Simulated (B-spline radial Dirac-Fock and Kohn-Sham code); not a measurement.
## Diagram lines of Mt⁷³⁺

System: Mt⁷³⁺, configuration 1s2 2s2 2p6 3s2 3p6 3d10 4s2 4p6 (predicted ground configuration).

Input of the calculation (task.json; shells as n, l, electrons):

```json
{"items": [{
  "Z": 109,
  "q": 73,
  "cfg": [[1, 0, 2], [2, 0, 2], [2, 1, 6], [3, 0, 2], [3, 1, 6], [3, 2, 10], [4, 0, 2], [4, 1, 6]],
  "A": 277,
  "rrms": 6.0196,
  "do": ["binding"]
}]}
```

Launch: `python xray_run.py task.json out`

Calculated with a B-spline atomic structure program, using Dirac-Fock (average of configuration) total-energy differences with a finite nucleus, the Breit interaction including its frequency dependence, and self-energy and vacuum-polarisation corrections. A line energy is the difference of two single-hole energies; the list is a selection of electric-dipole transitions between resolved j subshells. Electron correlation is not included.

| line | energy (eV) | wavelength (Å) |
| --- | --- | --- |
| Kβ2' (K-N3) | 176445.2 | 0.070268 |
| Kβ2'' (K-N2) | 175649.3 | 0.070586 |
| Kβ1 (K-M3) | 170746.6 | 0.072613 |
| Kβ3 (K-M2) | 168440.3 | 0.073607 |
| Kα1 (K-L3) | 151814.6 | 0.081668 |
| Kα2 (K-L2) | 142617.9 | 0.086935 |
| Lγ3 (L1-N3) | 34880.4 | 0.35546 |
| Lγ2 (L1-N2) | 34084.4 | 0.36376 |
| Lγ5 (L2-N1) | 32800.3 | 0.37800 |
| Lβ3 (L1-M3) | 29181.7 | 0.42487 |
| Lβ1 (L2-M4) | 28823.1 | 0.43016 |
| Lβ4 (L1-M2) | 26875.4 | 0.46133 |
